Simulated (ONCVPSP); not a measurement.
**Plane-wave convergence, ONCV potential for Fr**

- Element: francium
- Generator: ONCVPSP 4.0.1
- Type: optimised norm-conserving Vanderbilt (ONCV)
- Functional: PBEsol
- Relativity: scalar-relativistic
- Frozen core: [Xe] 4f14 5d10
- Valence charge: 9
- Reference configuration: 6s2 6p6 7p1
- Partial waves: 6s: rc 2.80 bohr, ncon 4, nbas 9, qcut 4.5 1/bohr, 3 projectors, debl 1.7 Ha; 6p+7p: rc 4.00 bohr, ncon 4, nbas 7, qcut 3.1 1/bohr, 2 projectors; d scattering state at 0.39 Ha: rc 3.10 bohr, ncon 3, nbas 7, qcut 3.7 1/bohr, 1 projector
- Local potential: polynomial inside 2.25 bohr (lpopt 5, dvloc0 0 Ha)
- Core correction: Teter function, fcfact 4.5, rcfact 1.65

In the d channel the program set the typed energies aside and used 0.050 Ha.

For each optimised wave give the share of its norm inside rc, the residual kinetic energy above qcut (Ha) and the cutoffs (Ha) for errors of 10, 1, 0.1 and 0.01 mHa per electron.

| wave | norm inside rc | residual KE | 10 mHa | 1 mHa | 0.1 mHa | 0.01 mHa |
| --- | --- | --- | --- | --- | --- | --- |
| 6s | 0.950 | 1.0e-06 | 4.6 | 6.5 | 8.0 | 9.0 |
| s projector 2 | 0.156 | 5.0e-06 | 4.9 | 7.1 | 8.6 | 9.7 |
| s projector 3 | 0.164 | 1.9e-04 | 6.7 | 8.5 | 12.6 | 30.1 |
| 6p | 0.971 | 2.2e-06 | 2.3 | 3.2 | 3.8 | 4.4 |
| 7p | 0.040 | 1.7e-06 | 1.2 | 2.2 | 3.1 | 3.9 |
| d projector 1 | 0.509 | 4.1e-06 | 2.0 | 3.0 | 3.9 | 6.3 |

The occupied waves need 6.5 Ha and 8.0 Ha for 1 and 0.1 mHa. Note: no bound ghost flagged; GHOST(+) flagged for s at 132.6 eV.

The ONCVPSP run behind this needed 22 s on one thread (processor not recorded).
